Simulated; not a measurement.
`[OH][Al]([F])[ZnH]` + HBr → `[OH][Al]([F])[Br]` + `[ZnH2]` at 600 K and 1 bar (cleavage of the Al–Zn bond).

Calculated with an electronic-structure code (gas phase, PBE0-D4/def2-TZVP geometries, no zero-point term in ΔE). CCSD(T)/CBS adds triple-zeta CCSD(T) − MP2 to the extrapolated MP2 energy (def2 sets, frozen cores). For Br outer-core shells are correlated without core-valence functions, which leaves a few kJ/mol of doubt a bond. Scalar relativity is left out up to krypton. One conformer a species, not always the lowest.

```
             species  CCSD(T)/CBS energy (Eh)  H − E (kJ/mol)  S (J/(mol·K))
`[OH][Al]([F])[ZnH]`              -2196.69547           110.2          410.7
                 HBr              -2573.91920            33.5          219.1
 `[OH][Al]([F])[Br]`              -2991.11301            89.0          382.7
            `[ZnH2]`              -1779.54550            52.6          230.0
```

H − E and S are ideal-gas, rigid-rotor, harmonic terms from PBE0-D4/def2-TZVP, for one conformer and one mirror image of each species. 1 Eh = 2625.50 kJ/mol, R = 8.31446 J/(mol·K).

Question: By hand: ΔE, ΔH, ΔS and ΔG.

Answer: ΔE = (-2991.11301) + (-1779.54550) − (-2196.69547) − (-2573.91920) = -0.04384 Eh = -115.1 kJ/mol. Δ(H − E) = 89.0 + 52.6 − 110.2 − 33.5 = -2.1, so ΔH = -117.2 kJ/mol. ΔS = 382.7 + 230.0 − 410.7 − 219.1 = -17.1 J/(mol·K). ΔG = -117.2 − 600 × (-17.1)/1000 = -106.9 kJ/mol.

Question: By hand: the equilibrium constant, and the temperature at which ΔG would vanish if ΔH and ΔS stayed fixed.

Answer: log₁₀ K = −ΔG/(RT ln 10) = 9.3. ΔG = 0 at ΔH/ΔS = 6854 K, far beyond where these terms or the molecules hold.

ΔH outweighs TΔS. A doubt of 5 kJ/mol in ΔE shifts log₁₀ K by 0.4 here. Other conformers and mirror images would add mixing entropy, several J/(mol·K) or more a flexible species. These are equilibria of isolated gas molecules and say nothing of rates. Largest T1 diagnostic: 0.016 (customary marks: 0.02 for closed shells, 0.045 for open ones).

Wall-clock times of runs on species here (2 to 6 atoms): PBE0-D4/def2-TZVP relaxation (4 runs), 2.5 to 62 s each; PBE0-D4/def2-TZVP vibrational analysis (4 runs), 3.5 s to 1.8 min each. They ran on 2 threads of AMD EPYC 7R13 or Arm Neoverse V1 (where recorded). Some hosts were shared with other jobs. The program was a development build.
